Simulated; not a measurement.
Fr, configuration [Hg] 6p5 7s2 (not the ground configuration). Calculated with a radial shooting solver on a logarithmic mesh with Libxc functionals: scalar-relativistic Kohn-Sham, LDA (Slater exchange, Perdew-Wang correlation), spin-polarised, spherical densities, finite nucleus; open shells are filled with parallel spins first (spin-orbit coupling, left out, can overturn this in heavy ions); Fermi nuclear charge, rms radius 5.6951 fm.

Local quantities along the radius. ELF = 1/(1 + alpha^2) is the electron localisation function; alpha = (tau - tau_W)/tau_unif compares the Pauli kinetic energy density with that of the uniform gas (summed over spins); r v_xc is r times the local exchange-correlation potential of spin up (hartree bohr); s = |grad rho|/(2 (3 pi^2)^(1/3) rho^(4/3)) is the reduced gradient; -r V(r) is the screened charge that the Kohn-Sham potential of spin up presents (atomic units). tau is taken from the large components.

r (bohr)	ELF	alpha	r v_xc	s	-r V(r)
0.001307	0.999	0.02432	-0.1333	0.8153	86.23
0.0018	0.999	0.02885	-0.1699	0.7234	85.93
0.002498	0.999	0.03656	-0.2154	0.6630	85.51
0.00344	0.998	0.04981	-0.2675	0.6332	84.95
0.004776	0.994	0.07587	-0.3268	0.6310	84.17
0.00663	0.983	0.1321	-0.3878	0.6567	83.13
0.00913	0.935	0.2636	-0.4425	0.7038	81.80
0.01267	0.733	0.6028	-0.4878	0.7389	80.01
0.01759	0.401	1.222	-0.5303	0.6408	77.69
0.02423	0.365	1.318	-0.6037	0.3824	74.83
0.03363	0.627	0.7718	-0.7297	0.2833	71.15
0.04669	0.739	0.5948	-0.8491	0.3890	66.63
0.0643	0.505	0.9897	-0.9028	0.4738	61.36
0.08926	0.378	1.284	-0.9841	0.2626	55.08
0.1229	0.675	0.6945	-1.159	0.2548	48.18
0.1706	0.561	0.8843	-1.204	0.4639	40.58
0.2369	0.327	1.435	-1.223	0.2252	32.71
0.3262	0.698	0.6573	-1.441	0.2434	25.17
0.4528	0.549	0.9068	-1.391	0.5264	18.43
0.6286	0.352	1.356	-1.260	0.3959	13.04
0.8657	0.659	0.7191	-1.300	0.4330	8.900
1.202	0.442	1.124	-1.181	0.6578	5.762
1.668	0.461	1.081	-1.091	0.6288	3.689
2.297	0.587	0.8386	-1.010	0.8754	2.387
3.189	0.227	1.846	-0.8416	1.137	1.510
4.392	0.438	1.132	-0.7618	1.001	1.030
6.097	0.965	0.1905	-0.6774	1.731	0.7409
8.464	0.999	0.03160	-0.4675	4.300	0.4743
11.66	1.000	0.005769	-0.2271	14.24	0.2273

On this mesh the ELF has minima near r = 0.021, 0.076, 0.24, 0.53, 1.4, 3.7 bohr, which separate the shells, and maxima near 0.047 (0.74), 0.15 (0.70), 0.33 (0.70), 0.87 (0.66), 2.0 (0.59).

Self-consistent cycle (total energy in hartree, residual of the potential): 1: -24233.49436, 9e+00; 2: -24235.81866, 4e+00; 3: -24235.74545, 8e-01; 4: -24235.52979, 5e-02; 5: -24235.53618, 4e-02; 6: -24235.53776, 2e-02; 7: -24235.53782, 3e-03; 8: -24235.53785, 1e-04; 9: -24235.53785, 4e-05; 10: -24235.53785, 1e-05; 11: -24235.53785, 1e-06; 12: -24235.53785, 2e-08; 13: -24235.53785, 8e-09.

Time and hardware: the calculation behind this took 0.31 s of wall time on one thread (processor not recorded).
